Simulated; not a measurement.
All-electron atom: Es11+ in [Hg] 5f6 6p2 (the NIST ground configuration). Method: Dirac Kohn-Sham, exchange-only PBE, spin-unpolarised, spherical densities, finite nucleus; open shells fill j = l - 1/2 first; Fermi nuclear charge, rms radius 5.85 fm (estimated from 0.836 A^(1/3) + 0.57 fm); computed with a radial shooting solver on a logarithmic mesh with Libxc functionals.

X-ray form factor f0, the Fourier transform of the density (f0(0) = 88):

| sin(theta)/lambda (1/angstrom) | f0 (electrons) |
|---|---|
| 0.05 | 87.525 |
| 0.1 | 86.138 |
| 0.15 | 83.946 |
| 0.2 | 81.106 |
| 0.25 | 77.805 |
| 0.3 | 74.233 |
| 0.4 | 66.928 |
| 0.5 | 60.155 |
| 0.6 | 54.314 |
| 0.8 | 45.318 |
| 1 | 38.793 |
| 1.25 | 32.546 |
| 1.5 | 27.507 |
| 2 | 20.029 |

The calculation behind this needed 0.19 s (wall time) on one thread (processor not recorded).
